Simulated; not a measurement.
Pr3+, 56 electrons, occupied as [Xe] 4f2. Calculated with a radial shooting solver on a logarithmic mesh with Libxc functionals: scalar-relativistic Kohn-Sham, BP86, spin-polarised, spherical densities, finite nucleus; open shells are filled with parallel spins first (spin-orbit coupling, left out, can overturn this in heavy ions); Fermi nuclear charge, rms radius 4.8919 fm.

Local quantities along the radius. ELF = 1/(1 + alpha^2) is the electron localisation function; alpha = (tau - tau_W)/tau_unif compares the Pauli kinetic energy density with that of the uniform gas (summed over spins). tau is taken from the large components.

| r (bohr) | ELF | alpha |
|---|---|---|
| 0.001744 | 0.999 | 0.02532 |
| 0.002014 | 0.999 | 0.02620 |
| 0.002326 | 0.999 | 0.02737 |
| 0.002687 | 0.999 | 0.02890 |
| 0.003103 | 0.999 | 0.03088 |
| 0.003583 | 0.999 | 0.03343 |
| 0.004138 | 0.999 | 0.03673 |
| 0.004779 | 0.998 | 0.04103 |
| 0.005519 | 0.998 | 0.04669 |
| 0.006374 | 0.997 | 0.05425 |
| 0.007361 | 0.996 | 0.06452 |
| 0.008502 | 0.994 | 0.07877 |
| 0.009818 | 0.990 | 0.09902 |
| 0.01134 | 0.984 | 0.1285 |
| 0.0131 | 0.971 | 0.1726 |
| 0.01512 | 0.946 | 0.2399 |
| 0.01747 | 0.894 | 0.3441 |
| 0.02017 | 0.797 | 0.5042 |
| 0.0233 | 0.647 | 0.7385 |
| 0.0269 | 0.481 | 1.039 |
| 0.03107 | 0.363 | 1.326 |
| 0.03588 | 0.323 | 1.447 |
| 0.04144 | 0.365 | 1.320 |
| 0.04786 | 0.476 | 1.049 |
| 0.05527 | 0.612 | 0.7964 |
| 0.06383 | 0.711 | 0.6374 |
| 0.07372 | 0.747 | 0.5816 |
| 0.08582 | 0.709 | 0.6409 |
| 0.09911 | 0.588 | 0.8374 |
| 0.1145 | 0.424 | 1.165 |
| 0.1322 | 0.334 | 1.411 |
| 0.1527 | 0.380 | 1.277 |
| 0.1763 | 0.537 | 0.9288 |
| 0.2036 | 0.689 | 0.6714 |
| 0.2352 | 0.755 | 0.5704 |
| 0.2716 | 0.714 | 0.6323 |
| 0.3136 | 0.513 | 0.9748 |
| 0.3622 | 0.253 | 1.717 |
| 0.4183 | 0.220 | 1.882 |
| 0.4831 | 0.446 | 1.115 |
| 0.5579 | 0.692 | 0.6678 |
| 0.6444 | 0.752 | 0.5737 |
| 0.7442 | 0.683 | 0.6819 |
| 0.8594 | 0.498 | 1.003 |
| 0.9925 | 0.316 | 1.471 |
| 1.146 | 0.296 | 1.540 |
| 1.324 | 0.462 | 1.079 |
| 1.529 | 0.671 | 0.7003 |
| 1.766 | 0.759 | 0.5628 |
| 2.039 | 0.738 | 0.5962 |
| 2.355 | 0.612 | 0.7965 |
| 2.72 | 0.375 | 1.292 |
| 3.141 | 0.136 | 2.524 |
| 3.627 | 0.027 | 6.010 |
| 4.189 | 0.003 | 17.73 |
| 4.838 | 0.000 | 66.83 |
| 5.587 | 0.000 | 333.7 |

On this mesh the ELF has minima near r = 0.036, 0.13, 0.42, 1.1 bohr, which separate the shells, and maxima near 0.074 (0.75), 0.24 (0.75), 0.64 (0.75), 1.8 (0.76).

Run time: the run behind this took 0.34 s of wall time on one thread (processor not recorded).
